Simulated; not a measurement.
Task: The mean radii <r> (bohr) of the occupied orbitals of an atom or ion are listed with their occupations. All-electron calculation, scalar-relativistic Kohn-Sham, LDA (Slater exchange, Perdew-Wang correlation), spin-unpolarised, spherical densities, point nucleus. Program: a radial shooting solver on a logarithmic mesh with Libxc functionals.

orbital  occ.       <r>
1s          2  0.009361
2s          2   0.03945
2p          6   0.04061
3s          2    0.1035
3p          6    0.1145
3d         10    0.1060
4s          2    0.2210
4p          6    0.2513
4d         10    0.2597
4f         14    0.2459
5s          2    0.4344
5p          6    0.5083
5d         10    0.5722
6s          2    0.8768
5f         14    0.6729
6p          6     1.105
6d         10     1.539
7s          2     2.116
7p          1     3.196
6f          1     17.11

Name the element and its charge.

Result: Z = 114, flerovium, charge 0: Fl in [Rn] 5f14 6d10 7s2 7p1 6f1. The 1s radius gives Z: for a bare nucleus <r> = (2 gamma + 1)/(2Z) with gamma = sqrt(1 - (Z/c)^2), 0.009254 bohr for Z = 114, and screening makes it slightly larger (0.009361 here). The occupations add up to 114, and the charge is Z minus that.

Time and hardware: the calculation behind this took 0.27 s of wall time on one thread (processor not recorded).
